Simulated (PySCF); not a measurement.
Isomers of C6H4O.

All values: PBE0/pcSseg-1 (PySCF) at GFN2-xTB geometries, gas phase, one conformer each.

Problem. Rank by HOMO–LUMO gap, highest first.
A. `O=C(C)C#CC#C`
B. `C#Cc1cocc1`
C. `C#CC1=CC=CO1`

Solution. B (6.30 eV), C (5.72 eV), A (5.45 eV).

Problem. Rank by the lowest IAO charge on any atom, highest value first.
A. `C#Cc1ccoc1`
B. `C#CC#CC(C)=O`
C. `c1c(occ1)C#C`
D. `[CH:1]#[C:2][CH2:3][C:4](=[O:5])[C:6]#[CH:7]` with C2–C3–C4–O5 -130°

Solution. C (-0.221 e), A (-0.237 e), D (-0.366 e), B (-0.472 e).

All values together:

| SMILES | μ (D) | HOMO (eV) | LUMO (eV) | lowest IAO charge (e) | highest IAO charge (e) | lowest Hirshfeld charge (e) | highest Hirshfeld charge (e) |
| --- | --- | --- | --- | --- | --- | --- | --- |
| C#CCC(=O)C#C | 2.85 | -7.79 | -1.99 | -0.366 (O) | +0.386 (C) | -0.209 (O) | +0.179 (C) |
| C#Cc1ccco1 | 1.05 | -6.50 | -0.78 | -0.221 (C) | +0.207 (H) | -0.096 (C) | +0.096 (H) |
| C#CC#CC(C)=O | 3.33 | -7.84 | -2.39 | -0.472 (C) | +0.376 (C) | -0.219 (O) | +0.170 (C) |
| C#Cc1ccoc1 | 0.45 | -6.72 | -0.43 | -0.237 (C) | +0.203 (H) | -0.112 (C) | +0.092 (H) |

Conformers: `[CH:1]#[C:2][CH2:3][C:4](=[O:5])[C:6]#[CH:7]` with C2–C3–C4–O5 -130°.

Time and hardware: 4 timed runs behind this (PBE0/pcSseg-1 NMR shielding; inputs of 11 atoms) took 11 to 18 s of wall time each, on one thread of Arm Neoverse N1 or Arm Neoverse V2 (where recorded). Some hosts were shared with other jobs, which can slow a run.
